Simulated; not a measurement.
An input meant for In7As6H20⁻, a cluster cut from zinc blende InAs (hydrogen-capped) (charge -1, singlet).

```yaml
crystal:
  periodic: [false, false, false]
  atoms:
    - {symbol: In, position_ang: [0.885752, -4.080906, 0.781273]}
    - {symbol: In, position_ang: [-3.080054, 3.079607, -2.363537]}
    - {symbol: In, position_ang: [0.552299, -0.551406, -2.539425]}
    - {symbol: In, position_ang: [-2.242507, -0.956270, 0.595403]}
    - {symbol: In, position_ang: [0.700717, -0.702478, 3.911407]}
    - {symbol: In, position_ang: [0.954423, 2.243772, 0.596903]}
    - {symbol: In, position_ang: [4.079737, -0.885634, 0.782247]}
    - {symbol: As, position_ang: [-3.432119, 0.575763, -1.376592]}
    - {symbol: As, position_ang: [-0.497605, -2.339218, -0.809487]}
    - {symbol: As, position_ang: [2.155034, -2.156083, 2.169392]}
    - {symbol: As, position_ang: [-0.576131, 3.432247, -1.376697]}
    - {symbol: As, position_ang: [2.338158, 0.499107, -0.807635]}
    - {symbol: As, position_ang: [-0.678828, 0.677835, 1.993340]}
    - {symbol: H, position_ang: [2.013645, -4.937565, -0.250114]}
    - {symbol: H, position_ang: [-0.316428, -4.883706, 1.774541]}
    - {symbol: H, position_ang: [-4.124938, 4.125992, -1.423500]}
    - {symbol: H, position_ang: [-3.009571, 3.009755, -4.105742]}
    - {symbol: H, position_ang: [1.335313, -1.331006, -3.895282]}
    - {symbol: H, position_ang: [-0.688572, 0.690461, -2.762321]}
    - {symbol: H, position_ang: [-3.583913, -1.654823, 1.475544]}
    - {symbol: H, position_ang: [-0.465536, -1.719742, 4.734480]}
    - {symbol: H, position_ang: [1.718021, 0.463046, 4.735473]}
    - {symbol: H, position_ang: [1.652811, 3.585539, 1.476619]}
    - {symbol: H, position_ang: [4.936691, -2.011539, -0.251090]}
    - {symbol: H, position_ang: [4.882956, 0.316303, 1.775539]}
    - {symbol: H, position_ang: [-3.487804, -0.334784, -2.602699]}
    - {symbol: H, position_ang: [-4.937331, 0.496426, -1.081745]}
    - {symbol: H, position_ang: [-1.461517, -3.176559, -1.660718]}
    - {symbol: H, position_ang: [2.997579, -2.996660, 3.139166]}
    - {symbol: H, position_ang: [0.334545, 3.485802, -2.602825]}
    - {symbol: H, position_ang: [-0.495553, 4.937739, -1.083572]}
    - {symbol: H, position_ang: [3.177299, 1.462750, -1.657384]}
    - {symbol: H, position_ang: [-1.636574, 1.636204, 2.709048]}
basis:
  gaussian: {orbitals: def2-SVP, fitting: {mean_field: def2-universal-jkfit}}
total_charge: -1
hamiltonian: {xc: {name: HF}}
correlation: {method: mp2, frozen_orbitals: {In: 0}}
scf: {omitted_lower_state_checks: [starts]}
output: {forces: true}
```

```sh
$ dft run in.yaml --threads 2 --pin off --events-out ev --progress --plain --max-ram 22528MiB --backend cuda --devices 0, --max-vram 18GiB
```

Q: Predict how the program answers.

A: The program refused the input. Frozen orbitals are typed for one element alone, and the program wants a count for each (the count typed has to fit that element's core, too).
```
Functional definition: HF
  name "HF"
  cite "Fock, Z. Phys. 61, 126 (1930) doi:10.1007/BF01340294"
  parent pbe
  exchange = exact_x
  correlation = 0
these checks for a lower state are left out or cut short: starts
Error: "frozen_orbitals" has no count for As
```

The run behind this (33 atoms in its input) lasted 0.87 s of wall time on one NVIDIA H100 GPU, with 2 threads of AMD EPYC 7R13. The host and GPU were shared with other jobs. The program was a development build.
